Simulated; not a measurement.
Values are calculated unless marked as measured or tabulated.
Charge is removed step by step from the 6s down level of Lv, starting from [Xe] 4f14 5d10 5f14 6s(up 1, down 1) 6p6 6d10 7s2 7p4. Level of theory: scalar-relativistic Kohn-Sham, BLYP, spin-polarised, spherical densities, finite nucleus; open shells are filled with parallel spins first (spin-orbit coupling, left out, can overturn this in heavy ions); Fermi nuclear charge, rms radius 6.12 fm (estimated from 0.836 A^(1/3) + 0.57 fm) (a radial shooting solver on a logarithmic mesh with Libxc functionals).

removed (e)  E - E(0) (eV)  eigenvalue (eV)  E minus straight line (eV)
0                    0.000          -190.70                       0.000
0.25                48.080          -194.52                      -1.479
0.5                 97.129          -198.45                      -1.991
0.75                147.17          -202.49                      -1.506
1                   198.24          -206.62                       0.000

Removing the whole electron costs 198.24 eV by Delta-SCF, against 190.70 eV from minus the eigenvalue at the starting occupation. Slater's transition state (half an electron removed) gives 198.45 eV. Integrating minus the eigenvalue over the occupation (Janak's theorem) gives 198.52 eV. In this scalar-relativistic scheme the density is built from large components alone, so the theorem holds only approximately. The mean slope of the eigenvalue, de/dn, is 15.9 eV per electron.

Cost: 5 timed runs behind this needed 0.35 to 0.36 s of wall time each (median 0.36 s), on one thread of Arm Neoverse V2. The hosts were shared, so the times are rough.
